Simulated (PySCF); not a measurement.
C₄H₁₂NSi, charge +1, singlet, geometry from GFN2-xTB (a state made from the parent by changing its charge). Base run: PySCF with DF-TPSS/STO-3G.

The PySCF input:
```python
from pyscf import gto, scf, dft

mol = gto.M(
    atom='''
C    -1.850540   -1.496948    0.539624
C    -1.366552   -0.605599   -0.595255
N    -0.096049    0.065395   -0.262686
Si   -0.101975    1.584728    0.440950
C     1.075539   -0.765668   -0.546331
C     2.387721   -0.150350   -0.105307
H    -2.020823   -0.913171    1.441143
H    -1.134701   -2.282188    0.764237
H    -2.786238   -1.968205    0.253283
H    -2.128444    0.144315   -0.818270
H    -1.205618   -1.199622   -1.496558
H    -1.426099    2.165918    0.549868
H     1.109451    2.230619    0.893606
H     0.937040   -1.728986   -0.048578
H     1.099680   -0.948156   -1.625389
H     3.198662   -0.830377   -0.354111
H     2.574548    0.789625   -0.621618
H     2.405524    0.007660    0.971497
''',
    basis='sto-3g',
    charge=1,
    spin=0,
    verbose=5,
)

mf = dft.RKS(mol)
mf.xc = 'tpss'
mf = mf.density_fit(auxbasis='def2-universal-jkfit')
mf.kernel()
```

Variants of this job, named by their change:

```json
[
 {"change": "base", "basis functions": "46", "E (Eh)": "-497.84486", "HOMO (eV)": "-10.41", "HOMO-LUMO gap (eV)": "4.45", "core-seconds (rough)": "9"},
 {"change": "basis = LANL2DZ", "basis functions": "77", "E (Eh)": "-218.03049", "HOMO (eV)": "-11.76", "HOMO-LUMO gap (eV)": "3.67", "core-seconds (rough)": "20"},
 {"change": "basis = 3-21G", "basis functions": "82", "E (Eh)": "-501.00062", "HOMO (eV)": "-11.71", "HOMO-LUMO gap (eV)": "3.78", "core-seconds (rough)": "20"},
 {"change": "basis = pcseg-0", "basis functions": "82", "E (Eh)": "-502.78537", "HOMO (eV)": "-11.91", "HOMO-LUMO gap (eV)": "3.76", "core-seconds (rough)": "20"},
 {"change": "basis = def2-SV(P)", "basis functions": "112", "E (Eh)": "-503.42434", "HOMO (eV)": "-11.74", "HOMO-LUMO gap (eV)": "3.72", "core-seconds (rough)": "20"},
 {"change": "basis = 6-31G*", "basis functions": "112", "E (Eh)": "-503.67246", "HOMO (eV)": "-11.63", "HOMO-LUMO gap (eV)": "3.68", "core-seconds (rough)": "20"},
 {"change": "basis = cc-pVDZ", "basis functions": "148", "E (Eh)": "-503.69800", "HOMO (eV)": "-11.64", "HOMO-LUMO gap (eV)": "3.69", "core-seconds (rough)": "30"},
 {"change": "basis = def2-SVP", "basis functions": "148", "E (Eh)": "-503.44988", "HOMO (eV)": "-11.70", "HOMO-LUMO gap (eV)": "3.70", "core-seconds (rough)": "30"},
 {"change": "basis = pcseg-1", "basis functions": "148", "E (Eh)": "-503.63768", "HOMO (eV)": "-11.75", "HOMO-LUMO gap (eV)": "3.70", "core-seconds (rough)": "30"},
 {"change": "basis = cc-pV(D+d)Z", "basis functions": "153", "E (Eh)": "-503.70510", "HOMO (eV)": "-11.63", "HOMO-LUMO gap (eV)": "3.68", "core-seconds (rough)": "30"},
 {"change": "basis = 6-311G**", "basis functions": "188", "E (Eh)": "-503.75527", "HOMO (eV)": "-11.66", "HOMO-LUMO gap (eV)": "3.67", "core-seconds (rough)": "40"},
 {"change": "basis = 6-311++G**", "basis functions": "224", "E (Eh)": "-503.75711", "HOMO (eV)": "-11.67", "HOMO-LUMO gap (eV)": "3.64", "core-seconds (rough)": "50"},
 {"change": "basis = 6-311+G(2d,p)", "basis functions": "242", "E (Eh)": "-503.76463", "HOMO (eV)": "-11.65", "HOMO-LUMO gap (eV)": "3.64", "core-seconds (rough)": "50"}
]
```

Totals compare only among sets that treat the same electrons; sets with core potentials leave the core out.
